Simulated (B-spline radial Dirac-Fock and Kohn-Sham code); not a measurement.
Method: multi-electron Dirac-Fock with separately optimised hole states, Breit and Lamb-shift corrections added in first order. Computed with a radial atomic solver. Free neutral atoms.

Q: Order these X-ray lines by photon energy, lowest first.
A. At Kβ2'
B. Rn Kβ2'
C. U Kβ3
D. Pa Kα2
E. Tl Kβ2'
F. Tl Kα2

A: F (70826.6 eV), E (84909.5 eV), D (92280.4 eV), A (94960.8 eV), B (97594.1 eV), C (110403.0 eV).
